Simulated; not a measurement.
Reactions of FH6NOSi2 (`N[SiH](O)[SiH2]F`).

Calculated with an electronic-structure code (gas phase, PBE0-D4/def2-TZVP geometries, no zero-point term in ΔE). CCSD(T)/CBS is the MP2 limit (def2-TZVPP, def2-QZVPP) plus CCSD(T) − MP2 in def2-TZVPP, frozen cores. This one scheme is used for every species, atoms too. Open shells (•) are unrestricted, without spin–orbit coupling. Spin–orbit coupling would lower the free atoms: a little for F, O, Si. def2 core potentials past Kr. For I outer-core shells are correlated without core-valence functions, so the limit isn't a true one: a few kJ/mol of doubt a bond, and 10 to 20 or more in all where bonds break to atoms. One conformer a species, not always the lowest.

Q: Order these by ΔE at CCSD(T)/CBS, lowest first. (An estimate is asked.)
A. `N[SiH](O)[SiH2]F` → `N[SiH](O)F` + `[SiH2]`
B. `N[SiH](O)[SiH2]F` + NH₃ → `N[SiH](N)O` + `F[SiH3]`
C. `N[SiH](O)[SiH2]F` → F• + 6 H• + N• + O• + 2 Si•
D. `N[SiH](O)[SiH2]F` + HI → `O[SiH](I)[SiH2]F` + NH₃
E. `N[SiH](O)[SiH2]F` + `N[SiH](O)F` → `N[Si@H](F)O[Si@@H](N)O` + `F[SiH3]`
F. `N[SiH](O)[SiH2]F` + H–F → `N[SiH](F)[SiH2]F` + H₂O
G. `N[SiH](O)[SiH2]F` + `CO[SiH](C)C` → `C[SiH](C)[SiH2]F` + `CO[SiH](N)O`
H. `N[SiH](O)[SiH2]F` + H–F → `O[SiH](F)[SiH2]F` + NH₃

A: E (-38.0 kcal/mol), B (-21.7 kcal/mol), H (-19.7 kcal/mol), F (-11.3 kcal/mol), D (-9.0 kcal/mol), G (-6.3 kcal/mol), A (+43.0 kcal/mol), C (+928.9 kcal/mol).

Largest T1 diagnostic: 0.014, for `[SiH2]`.

Wall times of runs on species here (2 to 15 atoms): PBE0-D4/def2-TZVPP single point (16 runs), 0.15 to 9 s each on 2 to 4 threads, plus one NVIDIA H100 GPU for one of the runs; CCSD(T)/def2-TZVPP single point (16 runs), 0.25 s to 24 min each on 2 to 4 threads, plus one NVIDIA H100 GPU for 2 of the runs. They ran on various AMD EPYC, Arm Neoverse and Intel Xeon processors (where recorded). Some hosts and some GPUs were shared, and the program was a development build.
